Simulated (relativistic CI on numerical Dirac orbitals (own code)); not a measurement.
**Level scheme of Ac VI**

Computed by Dirac-Coulomb-Breit CI, orbitals from a KLI potential per configuration, model QED, valence Slater integrals scaled by 0.85, P86 correlation energy added to each configuration (own radial code, finite nucleus).

Configuration list (outside the closed core [Xe] 4f14 5d10): 6s²6p⁴, 6s6p⁵, 6s²6p³6d, 6s²6p³5f, 6p⁶, 6s²6p³6f, 6s6p⁴6d, 6s²6p³7s, 6s²6p³6g, 6s²6p²5f6d, 6s²6p³7p, 6s6p⁴6f, 6s²6p³7d, 6s6p⁴5f, 6s²6p³8s, 6s6p³5f², 6s²6p³8p, 6s6p⁴6g, 6s²6p²5f7s, 6s²6p³5g, 6s²6p²5f5g, 6s6p³6d², 6p⁵5f, 6s²6p³7f, 6p⁵7s, 6s²6p²6f7s, 6s²6p³9s, 6s²6p²5f², 6s²6p5f²6d, 6s²6p5f³, 6s²6p5f²6f, 6s6p²5f²6d, 6s²6p5f²7s, 6s²6p²6d², 6s²6p6d³, 6s²6p5f6d², 6s²6p6d²6f, 6s6p²6d³, 6s²6p6d²7s. Double excitations out of closed p, d and f shells are left out; levels of such configurations are missing from the list, as are those of other unlisted configurations, and high levels can miss mixing partners. These lack a partner that the ground configuration has and come out too high: 6s²6p³6g, 6s²6p³7p, 6s6p⁴6f, 6s²6p³7d, 6s6p⁴5f.

The lowest level is 6s²6p⁴ ³P2, with 72 % of that term; Hund's rules for 6s²6p⁴ give ³P with J = 2, in agreement.

| No. | Configuration | Term | J | E (cm⁻¹) | % | Next component (%) | Landé g | jj configuration (%) |
| --- | --- | --- | --- | --- | --- | --- | --- | --- |
| 1 | 6s²6p⁴ | ³P | 2 | 0.0 | 72 | 26 ¹D | 1.366 | 6p3/2^2 (97) |
| 2 | 6s²6p⁴ | ¹S | 0 | 13711.7 | 55 | 43 ³P |  | 6p3/2^2 (97) |
| 3 | 6s²6p⁴ | ³P | 1 | 59607.0 | 97 | 1 6s²6p³5f ³P | 1.501 | 6p1/2 6p3/2^3 (97) |
| 4 | 6s²6p⁴ | ¹D | 2 | 66553.5 | 70 | 26 ³P | 1.134 | 6p1/2 6p3/2^3 (96) |
| 5 | 6s²6p⁴ | ³P | 0 | 133497.4 | 53 | 42 ¹S |  | 6p3/2^4 (94) |
| 6 | 6s²6p³5f | ³G | 3 | 145670.3 | 34 | 30 ³F | 0.981 | 6p3/2 5f5/2 (95) |
| 7 | 6s²6p³5f | ⁵F | 4 | 148985.8 | 32 | 29 ³G | 1.175 | 6p3/2 5f5/2 (56) |
| 8 | 6s²6p³5f | ⁵F | 2 | 151111.1 | 37 | 26 ³F | 0.959 | 6p3/2 5f5/2 (92) |
| 9 | 6s²6p³5f | ³D | 1 | 153139.4 | 43 | 42 ⁵F | 0.371 | 6p3/2 5f5/2 (92) |
| 10 | 6s²6p³5f | ³G | 5 | 153767.2 | 41 | 38 ⁵F | 1.241 | 6p3/2 5f7/2 (94) |
| 11 | 6s²6p³5f | ³D | 3 | 154441.1 | 35 | 30 ³F | 1.190 | 6p3/2 5f7/2 (93) |
| 12 | 6s²6p³5f | ³F | 4 | 162118.2 | 35 | 27 ¹G | 1.066 | 6p3/2 5f7/2 (56) |
| 13 | 6s²6p³5f | ³F | 2 | 166298.4 | 40 | 22 ¹D | 0.962 | 6p3/2 5f7/2 (91) |
| 14 | 6s²6p³6d | ³F° | 2 | 170844.9 | 29 | 28 ³D° | 1.084 | 6p3/2 6d3/2 (93) |
| 15 | 6s²6p³6d | ⁵D° | 1 | 173419.1 | 33 | 24 ³P° | 1.210 | 6p3/2 6d3/2 (87) |
| 16 | 6s²6p³6d | ⁵D° | 3 | 174275.8 | 29 | 26 ³F° | 1.213 | 6p3/2 6d3/2 (78) |
| 17 | 6s²6p³6d | ³P° | 0 | 174902.6 | 47 | 40 ⁵D° |  | 6p3/2 6d3/2 (93) |
| 18 | 6s²6p³6d | ³P° | 2 | 177793.9 | 28 | 24 6s6p⁵ ³P° | 1.327 | 6p3/2 6d5/2 (70) |
| 19 | 6s²6p³6d | ³F° | 4 | 179799.5 | 40 | 38 ⁵D° | 1.301 | 6p3/2 6d5/2 (95) |
| 20 | 6s²6p³6d | ³P° | 1 | 195726.3 | 28 | 26 ³D° | 1.129 | 6p3/2 6d5/2 (72) |
| 21 | 6s²6p³6d | ³D° | 3 | 196351.8 | 26 | 21 ¹F° | 1.117 | 6p3/2 6d5/2 (70) |
| 22 | 6s²6p³5f | ³G | 3 | 200754.6 | 46 | 32 ⁵F | 0.990 | 6p1/2 6p3/2^2 5f5/2 (90) |
| 23 | 6s6p⁵ | ³P° | 2 | 201289.6 | 51 | 20 6s²6p³6d ⁵D° | 1.429 | 6s 6p3/2^3 (51) |
| 24 | 6s²6p³5f | ³F | 2 | 201418.1 | 54 | 32 ⁵F | 0.826 | 6p1/2 6p3/2^2 5f5/2 (93) |
| 25 | 6s²6p³5f | ⁵F | 4 | 203332.4 | 47 | 35 ³G | 1.199 | 6p1/2 6p3/2^2 5f7/2 (69) |
| 26 | 6s²6p³5f | ⁵F | 1 | 204748.8 | 40 | 38 ¹P | 0.537 | 6p1/2 6p3/2^2 5f5/2 (89) |
| 27 | 6s²6p³5f | ⁵F | 5 | 206320.2 | 45 | 32 ³H | 1.206 | 6p1/2 6p3/2^2 5f7/2 (94) |
| 28 | 6s²6p³5f | ³F | 4 | 206496.0 | 67 | 23 ³H | 1.129 | 6p1/2 6p3/2^2 5f5/2 (54) |
| 29 | 6s²6p³5f | ³D | 3 | 209329.8 | 45 | 15 ⁵F | 1.175 | 6p1/2 6p3/2^2 5f5/2 (49) |
| 30 | 6s²6p³5f | ³G | 5 | 212208.3 | 50 | 28 ³H | 1.113 | 6p1/2 6p3/2^2 5f5/2 (70) |
| 31 | 6s²6p³5f | ³F | 2 | 213738.9 | 31 | 30 ³P | 1.062 | 6p1/2 6p3/2^2 5f7/2 (50) |
| 32 | 6s²6p³6d | ³D° | 1 | 213993.5 | 28 | 27 6s6p⁵ ³P° | 1.095 | 6s 6p3/2^3 (39) |
| 33 | 6s²6p³5f | ³G | 5 | 214228.9 | 44 | 41 ¹H | 1.096 | 6p1/2 6p3/2^2 5f7/2 (70) |
| 34 | 6s²6p³5f | ³F | 4 | 215699.3 | 48 | 27 ³G | 1.113 | 6p1/2 6p3/2^2 5f5/2 (74) |
| 35 | 6s²6p³5f | ³H | 6 | 216126.2 | 98 | 1 6s²6p²5f² ³H | 1.167 | 6p1/2 6p3/2^2 5f7/2 (98) |
| 36 | 6s²6p³5f | ³D | 2 | 217420.1 | 57 | 31 ³F | 1.011 | 6p1/2 6p3/2^2 5f5/2 (56) |
| 37 | 6s²6p³5f | ³D | 1 | 217598.6 | 70 | 27 ¹P | 0.639 | 6p1/2 6p3/2^2 5f7/2 (52) |
| 38 | 6s²6p³7s | ³P° | 2 | 218557.4 | 41 | 33 ⁵S° | 1.573 | 6p3/2 7s (94) |
| 39 | 6s²6p³5f | ³F | 3 | 219711.6 | 53 | 16 ³G | 1.053 | 6p1/2 6p3/2^2 5f7/2 (51) |
| 40 | 6s²6p³5f | ³F | 3 | 221349.0 | 57 | 18 ¹F | 1.035 | 6p1/2 6p3/2^2 5f5/2 (52) |
| 41 | 6s²6p³5f | ³P | 1 | 221417.4 | 79 | 11 ¹P | 1.371 | 6p1/2 6p3/2^2 5f5/2 (56) |
| 42 | 6s²6p³5f | ¹D | 2 | 222041.3 | 42 | 26 ³P | 1.146 | 6p1/2 6p3/2^2 5f7/2 (85) |
| 43 | 6s²6p³5f | ³P | 0 | 222545.8 | 95 | 2 6s²6p²5f² ³P |  | 6p1/2 6p3/2^2 5f5/2 (95) |
| 44 | 6s²6p³7s | ³S° | 1 | 223744.5 | 27 | 25 ¹P° | 1.226 | 6p3/2 7s (87) |
| 45 | 6s²6p³6d | ⁵D° | 0 | 225664.3 | 38 | 33 ¹S° |  | 6p1/2 6p3/2^2 6d3/2 (86) |
| 46 | 6s²6p³5f | ¹G | 4 | 225907.6 | 67 | 13 ³G | 1.026 | 6p1/2 6p3/2^2 5f7/2 (60) |
| 47 | 6s²6p³6d | ³F° | 2 | 226440.2 | 44 | 27 ³D° | 1.021 | 6p1/2 6p3/2^2 6d3/2 (92) |
| 48 | 6s²6p³5f | ³D | 3 | 227315.6 | 39 | 38 ³F | 1.164 | 6p1/2 6p3/2^2 5f7/2 (91) |
| 49 | 6s²6p³6d | ³D° | 1 | 227428.4 | 53 | 22 ⁵D° | 0.915 | 6p1/2 6p3/2^2 6d3/2 (76) |
| 50 | 6s²6p³6d | ³F° | 3 | 229678.9 | 50 | 29 ⁵D° | 1.165 | 6p1/2 6p3/2^2 6d3/2 (68) |
| 51 | 6s²6p³5f | ¹F | 3 | 230308.7 | 54 | 37 ³G | 0.925 | 6p1/2 6p3/2^2 5f5/2 (49) |
| 52 | 6s²6p³5f | ³F | 4 | 230596.1 | 36 | 33 ³G | 1.111 | 6p1/2 6p3/2^2 5f7/2 (95) |
| 53 | 6s²6p³6d | ³D° | 3 | 233108.1 | 72 | 12 ³G° | 1.272 | 6p1/2 6p3/2^2 6d5/2 (77) |
| 54 | 6s²6p³5f | ³F | 2 | 233322.6 | 51 | 31 ¹D | 0.853 | 6p1/2 6p3/2^2 5f5/2 (83) |
| 55 | 6s²6p³6d | ⁵D° | 4 | 233520.1 | 44 | 41 ³G° | 1.256 | 6p1/2 6p3/2^2 6d5/2 (89) |
| 56 | 6s²6p³6d | ³F° | 4 | 236948.0 | 49 | 25 ¹G° | 1.144 | 6p1/2 6p3/2^2 6d3/2 (74) |
| 57 | 6s²6p³6d | ³P° | 0 | 237102.3 | 36 | 33 ¹S° |  | 6p1/2 6p3/2^2 6d5/2 (69) |
| 58 | 6s²6p³6d | ³D° | 1 | 237648.4 | 32 | 31 ¹P° | 0.989 | 6p1/2 6p3/2^2 6d5/2 (80) |
| 59 | 6s²6p³6d | ³F° | 4 | 241683.9 | 45 | 42 ¹G° | 1.125 | 6p1/2 6p3/2^2 6d5/2 (80) |
| 60 | 6s²6p³6d | ³G° | 5 | 243002.0 | 96 | 2 6s²6p²5f6d ³G° | 1.200 | 6p1/2 6p3/2^2 6d5/2 (96) |
| 61 | 6s²6p³6d | ³F° | 2 | 245502.1 | 40 | 31 ¹D° | 0.951 | 6p1/2 6p3/2^2 6d3/2 (66) |
| 62 | 6s²6p³6d | ³D° | 3 | 251104.9 | 60 | 14 ³F° | 1.204 | 6p1/2 6p3/2^2 6d3/2 (76) |
| 63 | 6s²6p³6d | ³S° | 1 | 253489.4 | 59 | 9 ³D° | 1.634 | 6p1/2 6p3/2^2 6d3/2 (41) |
| 64 | 6s²6p³6d | ³P° | 2 | 254511.4 | 32 | 24 ³D° | 1.248 | 6p1/2 6p3/2^2 6d5/2 (63) |
| 65 | 6s²6p³6d | ³D° | 2 | 255936.7 | 44 | 22 ³P° | 1.218 | 6p1/2 6p3/2^2 6d3/2 (62) |
| 66 | 6s²6p³6d | ¹F° | 3 | 259554.7 | 41 | 30 ³D° | 1.135 | 6p1/2 6p3/2^2 6d5/2 (90) |
| 67 | 6s²6p³6d | ³F° | 2 | 261713.7 | 35 | 28 ³D° | 1.040 | 6p1/2 6p3/2^2 6d5/2 (68) |
| 68 | 6s²6p³6d | ³P° | 1 | 264317.8 | 37 | 20 ¹P° | 1.239 | 6p1/2 6p3/2^2 6d3/2 (39) |
| 69 | 6s²6p³7p | ³P | 1 | 267349.0 | 28 | 26 ⁵P | 1.540 | 6p3/2 7p1/2 (96) |
| 70 | 6s²6p³6d | ¹F° | 3 | 267567.7 | 39 | 34 ³F° | 1.044 | 6p1/2 6p3/2^2 6d5/2 (71) |

Energies count from the lowest computed level; ° marks odd parity. Filled j subshells are mostly left out of the jj labels.

The mean weight of the leading LS term, summed over parents, in these 70 levels is 48 %, and that of the leading jj configuration (from the same eigenvectors) 77 %, so jj coupling describes them better and the LS labels are nominal.

At this charge configurations can still be misplaced by up to about 7 % of their energy. Levels and lines within the n = 5 or 6 shells can be off by up to 10 % or somewhat more, and those that change n by about 2 %, since core polarisation is missing. Levels that differ in their count of f electrons can be misplaced by several ten thousand cm⁻¹, since the correlation energy of f electrons is missing or only estimated; rates across such gaps can be off by orders of magnitude.

LS names give the leading component of a level, which can be under half, so a name can repeat, a term be missing and a line seem to break the LS rules.

Timing: the run behind this took 17 s of wall time on one thread of AMD EPYC 7B13 (Zen 3). The host was shared, so the time is rough.
